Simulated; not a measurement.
Species: the berkelium ion Bk8+. Configuration: [Hg] 5f6 6p3. Method: scalar-relativistic Kohn-Sham, SCAN, spin-polarised, spherical densities, finite nucleus; open shells are filled with parallel spins first (spin-orbit coupling, left out, can overturn this in heavy ions); meta-GGA in the generalised Kohn-Sham scheme; Fermi nuclear charge, rms radius 5.82 fm (estimated from 0.836 A^(1/3) + 0.57 fm); computed with a radial shooting solver on a logarithmic mesh with Libxc functionals.

Unscreened Slater integrals over Kohn-Sham orbitals (cm^-1). They are taken over the spin-up orbitals.

integral    value
F0(5f,5f)  193090
F2(5f,5f)   98971
F4(5f,5f)   65655
F6(5f,5f)   48578
F0(5f,6p)  153460
F2(5f,6p)   69006
G2(5f,6p)   40547
G4(5f,6p)   31443
F0(5f,6s)  170430
G3(5f,6s)   51312
F0(5f,5d)  216760
F2(5f,5d)  107410
F4(5f,5d)   70571
G1(5f,5d)  130310
G3(5f,5d)   81252
G5(5f,5d)   58279
F0(6p,6p)  135850
F2(6p,6p)   75708
F0(6p,6s)  145010
G1(6p,6s)   92836
F0(6p,5d)  162650
F2(6p,5d)   58156
G1(6p,5d)   16988
G3(6p,5d)   16654
F0(6s,6s)  157690
F0(6s,5d)  183780
G2(6s,5d)   31913
F0(5d,5d)  253120
F2(5d,5d)  134350
F4(5d,5d)   91866

Derived for the open shells (J is the average intra-shell exchange parameter used in DFT+U). 5f: F4/F2 = 0.663, F6/F2 = 0.491, J = (286 F2 + 195 F4 + 250 F6)/6435 = 8276 cm^-1. 6p: J = F2/5 = 15140 cm^-1.

Cost: the run behind this took 0.3 s (wall time) on one thread (processor not recorded).
